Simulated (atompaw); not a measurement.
# PBEsol PAW (atompaw) dataset for bromine, scalar-relativistic all-electron reference.

atompaw 4.2.0.5 was run on this input:

```
Br 35
GGA-PBESOL scalarrelativistic loggrid 1500 logderivrange -3 5 201
4 4 3 0 0 0
4 0 1.75
4 1 5.25
0 0 0
c
c
c
v
c
c
v
c
1
1.45 1.25 1.45 1.30
y
3.4
n
y
0.4
n
custom polynom2 7 10 vanderbiltortho sinc
bessel
1.45
1.45
1.45
1.45
PWSCFOUT
UPFDX 0.0125d0 UPFXMIN -7.d0 UPFZMESH 35.d0
END
```

Command:

```bash
atompaw < Br.input > Br.log
```

Output (summary file):

```
Completed calculations for Br (AE)

 Exchange-correlation type: GGA, Perdew-Burke-Ernzerhof modified (PBEsol)

 Radial integration grid is logarithmic
 r0 =   2.4221331E-04 h =   8.4774659E-03   n =      1500 rmax =   8.0000000E+01

 Scalar relativistic calculation

 AEatom converged in  36 iterations
   nz     =  35.00
   delta  =       1.536825270304E-15

 All Electron Orbital energies:
  n  l      occupancy      energy
  1  0      2.0000000E+00 -9.7815039E+02
  2  0      2.0000000E+00 -1.2731581E+02
  3  0      2.0000000E+00 -1.7495159E+01
  4  0      1.7500000E+00 -1.4947181E+00
  2  1      6.0000000E+00 -1.1232449E+02
  3  1      6.0000000E+00 -1.2763445E+01
  4  1      5.2500000E+00 -5.8858501E-01
  3  2      1.0000000E+01 -4.9320948E+00

 Total energy
   Total                    :    -5209.15253325437334

 ---
 Completed calculations for Br (SC)

 Exchange-correlation type: GGA, Perdew-Burke-Ernzerhof modified (PBEsol)

 Radial integration grid is logarithmic
 r0 =   2.4221331E-04 h =   8.4774659E-03   n =      1500 rmax =   8.0000000E+01

 Scalar relativistic calculation

 SCatom converged in   4 iterations
   nz     =  35.00
   delta  =       9.179254559794E-17

 Valence Electron Orbital energies:
  n  l      occupancy      energy
   4  0      1.7500000E+00 -1.4947181E+00
   4  1      5.2500000E+00 -5.8858500E-01

 Total energy
   Total                    :    -5209.15253324587957
   Valence                  :     -200.52335502787193

 PAW parameters:
       lmax =            1
         rc =    1.4506639161843333
        irc =         1027
   rc_shape =    1.2559327462541674
    rc_vloc =    1.4506639161843333
    rc_core =    1.3103232389171118
   Vloc: truncated form - Vps(r)=A.sin(qr)/r for r<rc
   Projector type: improved polynomial pseudization + Vanderbilt ortho.
   Sinc^2 compensation charge shape zeroed at   1.2559E+00

 Number of basis functions     4
 No.   n  nodes  l      Energy         Cp coeff         Occ
  1    4    3    0   -0.1494718E+01  0.5596261E+02  0.1750000E+01
  2  999    4    0    0.3400000E+01  0.1769174E+01  0.0000000E+00
  3    4    2    1   -0.5885850E+00  0.1748617E+04  0.5250000E+01
  4  999    3    1    0.4000000E+00  0.6611968E+03  0.0000000E+00

 Eigenvalues of overlap operator (in the basis of projectors):
    1        4.04810609E-02
    2        9.72840358E-01
    3        1.41222546E+01
    4        1.60332096E+03

 Orbital leakage outside PAW augmentation regions
   orb  is_core?  %out_of_sphere
   1 0    T           0.00
   2 0    T           0.00
   3 0    T           0.10
   4 0    F          60.61
   2 1    T           0.00
   3 1    T           0.25
   4 1    F          77.51
   3 2    T           1.34

 Summary of PAW energies
   Total valence energy     :   -200.52324904239327
   Smooth energy            :     49.76437252290222
   One center               :   -250.28762156529550
   Smooth kinetic           :      8.85394250195344
   Vloc energy              :      3.90148206805149
   Smooth exch-corr         :     -9.84126009216302
   One-center xc            :   -170.80815331708422
```

The run took about 6.7 s on one core of a shared server CPU.
